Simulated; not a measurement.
`C/C(F)=C(\F)C(F)(F)F` + CH₃NH₂ → `CNC(F)(F)F` + `C/C(F)=C\F`  (substitution at a C–C bond)

Program: an electronic-structure code. Geometries: PBE0-D4/def2-TZVP. ΔE: electronic, gas phase. CCSD(T)/CBS is the MP2 limit (def2-TZVPP, def2-QZVPP) plus CCSD(T) − MP2 in def2-TZVPP, frozen cores. Double bonds are as drawn, so ΔE can hold a change between cis and trans. Functionals use def2-TZVPP.

```json
{"level": "LDA (SPW92)", "ΔE (kJ/mol)": "-35.3", "difference from CCSD(T)/CBS": "-0.6"}
{"level": "B97M-V", "ΔE (kJ/mol)": "-30.8", "difference from CCSD(T)/CBS": "3.9"}
{"level": "r2SCANh-D4", "ΔE (kJ/mol)": "-34.9", "difference from CCSD(T)/CBS": "-0.2"}
{"level": "PBE-QIDH", "ΔE (kJ/mol)": "-37.8", "difference from CCSD(T)/CBS": "-3.1"}
{"level": "BLYP", "ΔE (kJ/mol)": "-33.0", "difference from CCSD(T)/CBS": "1.7"}
{"level": "r2SCAN", "ΔE (kJ/mol)": "-34.0", "difference from CCSD(T)/CBS": "0.7"}
{"level": "BHLYP", "ΔE (kJ/mol)": "-40.5", "difference from CCSD(T)/CBS": "-5.8"}
{"level": "RPA@PBE/def2-TZVPP", "ΔE (kJ/mol)": "-32.6", "difference from CCSD(T)/CBS": "2.1"}
{"level": "HF/def2-SVP", "ΔE (kJ/mol)": "-55.4", "difference from CCSD(T)/CBS": "-20.7"}
{"level": "CCSD/def2-SVP", "ΔE (kJ/mol)": "-44.0", "difference from CCSD(T)/CBS": "-9.3"}
{"level": "CCSD/def2-TZVPP", "ΔE (kJ/mol)": "-36.7", "difference from CCSD(T)/CBS": "-2.0"}
{"level": "CCSD(T)/def2-TZVPP", "ΔE (kJ/mol)": "-34.9", "difference from CCSD(T)/CBS": "-0.2"}
{"level": "HF/def2-QZVPP", "ΔE (kJ/mol)": "-45.4", "difference from CCSD(T)/CBS": "-10.7"}
{"level": "MP2/def2-QZVPP", "ΔE (kJ/mol)": "-35.3", "difference from CCSD(T)/CBS": "-0.6"}
{"level": "SCS-MP2/def2-QZVPP", "ΔE (kJ/mol)": "-35.6", "difference from CCSD(T)/CBS": "-0.9"}
{"level": "HF/CBS(def2)", "ΔE (kJ/mol)": "-45.3", "difference from CCSD(T)/CBS": "-10.6"}
{"level": "CCSD(T)/CBS", "ΔE (kJ/mol)": "-34.7", "difference from CCSD(T)/CBS": "0"}
```

Largest T1 diagnostic among the species: 0.012.

From r2SCAN to r2SCAN0 (25 % exact exchange), in def2-TZVPP and without D4, ΔE moves by −3.7 kJ/mol. Leaving LDA and LC-ωPBE aside and taking each functional with its dispersion term where it has one, the values, not all of them listed here, spread over 8.7 kJ/mol, from BHLYP-D4 to revPBE-D4. LDA lies −3.2 kJ/mol from PBE without D4. In def2-TZVPP, CCSD(T) changes the Hartree–Fock value by +11.0 kJ/mol (the triples alone add +1.7 kJ/mol) and MP2 changes it by +10.3 kJ/mol.

CCSD(T)/CBS has its own doubt, a few kJ/mol and more with outer-core shells, so smaller differences from it don't rank the levels.

Wall times of runs on species here (7 to 12 atoms): revPBE-D4/def2-TZVPP single point (4 runs), 0.85 to 4.6 s each on 2 to 4 threads, plus one NVIDIA H100 GPU for one of the runs; LC-wPBE/def2-TZVPP single point (2 runs), 3.2 to 5.5 s each on 2 to 4 threads, plus one NVIDIA H100 GPU for one of the runs; B97M-V/def2-TZVPP single point (4 runs), 3.6 to 7 s each on 2 to 4 threads, plus one NVIDIA H100 GPU for one of the runs; PBE0-D4/def2-TZVP vibrational analysis (4 runs), 25 s to 2.9 min each on 2 to 4 threads, plus one NVIDIA H100 GPU for one of the runs. They ran on AMD EPYC 7R13 or Intel Xeon Platinum 8259CL (where recorded). Some hosts and some GPUs were shared, and the program was a development build.
